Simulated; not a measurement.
Species: Kr I. Configuration: [Ar] 3d9.75 4s2 4p6 5s0.25 (fractional occupations, a model configuration).

Calculated with a radial shooting solver on a logarithmic mesh with Libxc functionals: scalar-relativistic Kohn-Sham, PBEsol, spin-polarised, spherical densities, point nucleus; open shells are filled with parallel spins first.

Energy parts (eV):
total: -75857.649
kinetic: 77587.474
electron-nucleus: -182872.400
Hartree: 31996.498
exchange-correlation: -2569.221

Orbitals (lengths in bohr, moments of r in powers of bohr; <r^-3> diverges for s and p1/2; r(max) is where P^2 peaks):
orbital,occ.,eigenvalue (eV),r(max),<r^-3>,<r^2>,<1/r>
1s up,1,-14153.92,0.02709,-,0.002321,36.74
1s down,1,-14153.92,0.02709,-,0.002321,36.74
2s up,1,-1869.449,0.1543,-,0.03976,8.159
2s down,1,-1869.167,0.1543,-,0.03975,8.159
2p up,3,-1653.975,0.1234,1494,0.03140,7.981
2p down,3,-1653.762,0.1234,1494,0.03139,7.981
3s up,1,-268.7247,0.4668,-,0.3224,2.705
3s down,1,-268.3205,0.4668,-,0.3225,2.704
3p up,3,-200.1061,0.4627,223.3,0.3402,2.554
3p down,3,-199.7048,0.4628,223.1,0.3404,2.553
3d up,5,-86.5463,0.4095,27.24,0.3744,2.284
3d down,4.75,-86.1274,0.4097,27.20,0.3752,2.283
4s up,1,-25.1359,1.325,-,2.746,0.8636
4s down,1,-25.0758,1.326,-,2.748,0.8628
4p up,3,-10.9544,1.525,19.23,4.186,0.7032
4p down,3,-10.9037,1.526,19.22,4.174,0.7033
5s up,0.25,-1.1050,5.196,-,53.40,0.1900

The highest occupied level is 5s up at -1.105 eV. Summed over all electrons, <r^2> = 50.54 bohr^2, which gives a Langevin (diamagnetic) susceptibility term of -40 x 10^-6 cm^3/mol.

Cost: the calculation behind this took 0.26 s of wall time on one thread (processor not recorded).
